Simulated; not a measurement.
Values are calculated unless marked as measured or tabulated.
Species: the protactinium ion Pa+. Configuration: [Rn] 5f2 7s1 6d1 (not the ground configuration). Code: a radial shooting solver on a logarithmic mesh with Libxc functionals. Model: scalar-relativistic Kohn-Sham, SCAN, spin-polarised, spherical densities, finite nucleus; open shells are filled with parallel spins first (spin-orbit coupling, left out, can overturn this in heavy ions); meta-GGA in the generalised Kohn-Sham scheme; Fermi nuclear charge, rms radius 5.6995 fm.

Unscreened Slater integrals over Kohn-Sham orbitals (cm^-1). They are taken over the spin-up orbitals.

integral    value
F0(6d,6d)   66908
F2(6d,6d)   35426
F4(6d,6d)   23506
F0(6d,5f)   81050
F2(6d,5f)   28964
F4(6d,5f)   16127
G1(6d,5f)   21149
G3(6d,5f)   14764
G5(6d,5f)   10829
F0(6d,7s)   58705
G2(6d,7s)   23241
F0(6d,6p)   78948
F2(6d,6p)   36242
G1(6d,6p)   38415
G3(6d,6p)   23999
F0(5f,5f)  128080
F2(5f,5f)   61768
F4(5f,5f)   39604
F6(5f,5f)   28806
F0(5f,7s)   66764
G3(5f,7s)  6342.0
F0(5f,6p)  112820
F2(5f,6p)   52740
G2(5f,6p)   39895
G4(5f,6p)   28478
F0(7s,7s)   53926
F0(7s,6p)   65267
G1(7s,6p)  7698.2
F0(6p,6p)  104980
F2(6p,6p)   57030

Derived for the open shells (J is the average intra-shell exchange parameter used in DFT+U). 5f: F4/F2 = 0.641, F6/F2 = 0.466, J = (286 F2 + 195 F4 + 250 F6)/6435 = 5064 cm^-1. 6d: Racah B = F2/49 - 5 F4/441 = 456.5 cm^-1, C = 35 F4/441 = 1866 cm^-1, C/B = 4.09, F4/F2 = 0.664, J = (F2 + F4)/14 = 4209 cm^-1.

Time and hardware: the calculation behind this took 0.5 s of wall time on one thread (processor not recorded).
